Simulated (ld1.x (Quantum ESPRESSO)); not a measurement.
**Building the ultrasoft potential for zinc (Zn) (LDA (PZ), scalar-relativistic).**

Zn (Z = 30), ultrasoft, made with ld1.x (Quantum ESPRESSO) 7.5 (LDA (PZ), scalar-relativistic). Core [Ne], reference 3s2 3p6 3d10 4s1.75 4p0.25. Waves: 3s (bound): rcut 1.05, rcutus 1.30 bohr; 4s (bound): rcut 1.05, rcutus 1.30 bohr; 3p (bound): rcut 1.15, rcutus 1.55 bohr; 4p (bound): rcut 1.15, rcutus 1.55 bohr; 3d (bound): rcut 1.00, rcutus 1.15 bohr; 3d channel at 0.1 Ry: rcut 1.00, rcutus 1.15 bohr. Local part: all-electron potential smoothed inside 1.15 bohr (lloc = -1). Core correction: none. Augmentation charge: built from norm-conserving waves at rcut, not smoothed further.

All-electron outer shells of the reference configuration (LDA (PZ), scalar-relativistic, ld1.x):

```tsv
shell	level (eV)	outermost node (bohr)	outermost maximum (bohr)
2s	-1156.76	0.07	0.19
2p	-1004.04	–	0.15
3s	-129.23	0.28	0.59
3p	-83.86	0.25	0.59
3d	-11.01	–	0.56
4s	-6.62	0.85	2.06
4p	-1.54	0.92	3.00
```

(1) Is the overlap operator S = 1 + Σ q|β⟩⟨β| positive definite (Bessel basis up to 400 Ry)?

(2) Tests: 3s2 3p6 3d10 4s2 4p0; 3s2 3p6 3d10 4s1 4p0; 3s2 3p6 3d10 4s0 4p0; 3s2 3p5 3d10 4s2 4p0; 3s2 3p6 3d9 4s2 4p0; 3s2 3p6 3d9 4s2 4p1; 3s2 3p6 3d9 4s0 4p0. Which has the largest error in its energy relative to the reference configuration, and how large is it?

Results:

(1) No: its lowest eigenvalue is -0.054, in the s channel, so the generalised eigenproblem breaks down once the basis is large enough.

(2) 3s2 3p6 3d10 4s0 4p0, with +3869 meV (all-electron minus pseudo) on +27.70 eV.

A Bessel basis up to 400 Ry misses an occupied level by 1.70 Ry, so cutoffs and ghosts were not judged. Its overlap operator is not positive definite in a basis up to 400 Ry (lowest eigenvalue s -0.05), so the file is unfit for use: the generalised eigenproblem breaks down once the basis is large enough, and its test numbers describe a broken file. The potential misses its own reference levels by up to 2.3 eV, so it is not fit for use.

Timing: the calculation behind this needed 1.9 s on one thread (processor not recorded).
